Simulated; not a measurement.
Reactions of CH$_{7}$BSiZn (`C[SiH2][BH][ZnH]`).

Calculated with an electronic-structure code (gas phase, PBE0-D4/def2-TZVP geometries, no zero-point term in ΔE). CCSD(T)/CBS is the MP2 limit (def2-TZVPP, def2-QZVPP) plus CCSD(T) − MP2 in def2-TZVPP, frozen cores. Functionals use def2-TZVPP. def2 core potentials past Kr. For Sn outer-core shells are correlated without core-valence functions, which leaves a few kJ/mol of doubt a bond. Scalar relativity is left out up to krypton. Each species was taken in one conformer, which may not be the lowest.

```
                                                                       reaction  CCSD/CBS(def2) (kJ/mol)  PBE0-D4 (kJ/mol)  HF/CBS(def2) (kJ/mol)  r2SCAN-D4 (kJ/mol)  CCSD(T)/CBS(def2) (kJ/mol)
        `C[SiH2][BH][ZnH]` + `C[NH][SnH3]` → `C[SiH2][NH][SnH3]` + `C[BH][ZnH]`                     -164              -153                   -168                -161                        -163
          `C[SiH2][BH][ZnH]` + `OCN[SiH2]O` → `O[SiH2][BH][ZnH]` + `C[SiH2]NCO`                       13                14                      7                  16                          15
                 `C[SiH2][BH][ZnH]` + `O=CCCl` → `C[SiH2]BCl` + `O=C[CH2][ZnH]`                     -189              -192                   -186                -199                        -191
                    `C[SiH2][BH][ZnH]` + `C=CSC` → `C[BH][ZnH]` + `C=CS[SiH2]C`                     -118              -115                   -119                -118                        -118
                  `C[SiH2][BH][ZnH]` + `CC#COC` → `CO[BH][ZnH]` + `CC#C[SiH2]C`                     -293              -274                   -292                -286                        -295
  `C[SiH2][BH][ZnH]` + `[CH3][SnH2][CH3]` → `C[SiH2][SnH2][CH3]` + `C[BH][ZnH]`                      -53               -60                    -53                 -59                         -53
        `C[SiH2][BH][ZnH]` + `C#CC(F)(F)F` → `C#C[BH][ZnH]` + `C[SiH2]C(F)(F)F`                      -96               -94                   -100                -103                         -97
                      `C[SiH2][BH][ZnH]` + `BBCl` → `Cl[BH][ZnH]` + `BB[SiH2]C`                      -14               -20                     -7                 -24                         -15
              `C[SiH2][BH][ZnH]` + `C[SiH2]N` → `C[SiH2][NH][ZnH]` + `B[SiH2]C`                      -55               -43                    -60                 -51                         -55
`C[SiH2][BH][ZnH]` + `O[SiH2]C(O)(F)F` → `O[SiH2][BH][ZnH]` + `C[SiH2]C(O)(F)F`                       -7                -6                     -8                  -5                          -6
```

Largest T1 diagnostic: 0.016, for `O=C[CH2][ZnH]`.

Wall times of runs on species here (5 to 14 atoms): PBE0-D4/def2-TZVPP single point (28 runs), 1.1 to 4.3 s each on 2 to 4 threads, plus one NVIDIA H100 GPU for one of the runs; MP2/def2-QZVPP single point (20 runs), 3.7 to 37 s each on 2 to 4 threads, plus one NVIDIA H100 GPU for one of the runs; PBE0-D4/def2-TZVP relaxation (28 runs), 6.5 s to 1.8 min each on 2 to 4 threads, plus one NVIDIA H100 GPU for one of the runs; PBE0-D4/def2-TZVP vibrational analysis (18 runs), 34 s to 3.5 min each on 2 to 4 threads. They ran on various AMD EPYC, Arm Neoverse and Intel Xeon processors (where recorded). Some hosts and some GPUs were shared, and the program was a development build.
